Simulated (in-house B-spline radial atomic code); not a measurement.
Ionising Pa⁸⁺ with different functionals

Computed with a radial B-spline atomic code at the basis-set limit: scalar-relativistic (spin-free X2C) Hamiltonian, Fermi nucleus of rms radius 5.69952 fm, spin-polarised at highest spin, spherical fractional occupations for the functionals, and exact exchange of hybrids averaged over the configuration. The ionisation energy is the difference of two self-consistent energies, [Xe] 4f14 5d10 6s2 6p3 → [Xe] 4f14 5d10 6s2 6p2, without Breit or QED terms; ε is the level of the shell that loses the electron (its least bound occupied spin orbital). There is no spin-orbit coupling in this Hamiltonian.

| method | rung | ΔSCF (eV) | -ε(6p) (eV) |
| --- | --- | --- | --- |
| PBE0 | global hybrid | 118.13 | 113.16 |
| B3LYP | global hybrid | ? | ? |
| TPSSh | global hybrid | 118.02 | 112.05 |
| M06-2X | global hybrid | 118.85 | 115.62 |
| BHandHLYP | global hybrid | 118.02 | 114.74 |
| r2SCAN0 | global hybrid | 118.51 | 113.61 |
| B97-1 | global hybrid | 117.94 | 112.70 |
| HSE06 | range-separated hybrid | 118.02 | 112.64 |
| wB97X | range-separated hybrid | ? | ? |
| CAM-B3LYP | range-separated hybrid | 118.02 | 114.49 |
| LC-wPBE | range-separated hybrid | 118.04 | 116.10 |

Problem. What does B3LYP give?

Solution. ΔSCF 118.04 eV, and -ε(6p) = 112.64 eV.

Problem. What does wB97X give?

Solution. ΔSCF 117.63 eV, and -ε(6p) = 115.37 eV.

Problem. Among the functionals, which spreads more, the ΔSCF values or the orbital energies?

Solution. The orbital energies: ΔSCF values span about 1.22 eV and the orbital energies 4.06 eV.

Problem. How do they compare with the NIST value?

Solution. NIST lists 111 eV ± 2.2 (tabulated theory, ground level to ground level). Errors run from +6.63 to +7.85 eV. The correlated functionals all miss on the same side by more than they spread, so the cause is common to them (spin-orbit coupling, Breit-QED terms, multiplet and fine-structure energies, or a listed next ion that isn't the cheapest removal here) and closeness doesn't rank the functionals.

Timing: 11 timed runs behind this took 1 to 13 s of wall time each (median 1.4 s), on one thread (processor not recorded).
